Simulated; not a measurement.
Problem. These are the eigenvalues of the occupied orbitals of an atom or ion with whole-number occupations (eV). Calculated with a radial shooting solver on a logarithmic mesh with Libxc functionals: scalar-relativistic Kohn-Sham, PBE, spin-polarised, spherical densities, point nucleus.

orbital  eigenvalue
1s up     -150489.1
1s down   -150489.0
2s up     -29328.07
2s down   -29327.98
2p up     -23266.45
2p down   -23266.35
3s up     -7644.650
3s down   -7644.602
3p up     -6003.092
3p down   -6003.042
3d up     -4819.598
3d down   -4819.534
4s up     -2065.941
4s down   -2065.833
4p up     -1533.237
4p down   -1533.123
4d up     -1082.135
4d down   -1082.009
4f up     -631.7922
4f down   -631.6798
5s up     -486.8311
5s down   -486.6092
5p up     -315.3928
5p down   -315.2161
5d up     -159.6882
5d down   -159.4318
6s up      -77.5356
6s down    -75.8327
6p up      -38.4879
6p down    -36.0247
5f up      -19.0163
5f down    -17.9910
7s up      -12.2179
6d up       -9.3636

Which element is it, and in what charge state? The configuration may be excited. Open shells, if any, are filled with parallel spins first.

Solution. Z = 102, nobelium, charge +1: No+ in [Hg] 5f14 6p4 7s1 6d2. The list shows which subshells hold electrons but not how many an open one holds; the 1s level, -5530.4 hartree, gives Z - s = 105.2 by -(Z - s)^2/2, which with screening and relativity narrows Z to a few neighbours, and the depths of the outer levels then fix element, charge and occupations together.

Cost: the run behind this took 0.41 s of wall time on one thread (processor not recorded).
